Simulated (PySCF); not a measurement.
Harmonic spectrum computed at PBE0 in the def2-TZVP basis family (core potentials from Rb on, PySCF, no spin–orbit coupling):

```tsv
ω (cm⁻¹)	IR (km/mol)
553	22.1
1031	162
1869	174
```

**Question.** Which molecule gave it? In each, all ligands are bound to the one heavy central atom.
A. HWO (quartet)
B. HHfO (doublet)
C. HZrO (doublet)
D. HLrO (singlet)

**Answer.** A. It has Cs symmetry with W–H 1.756 Å, W–O 1.684 Å.

Cost: 4 timed runs behind this (inputs of 3 atoms) needed 30 to 88 s of wall time each, on 2 threads of Arm Neoverse V1 or Arm Neoverse V2. The hosts were shared, so the times are rough.
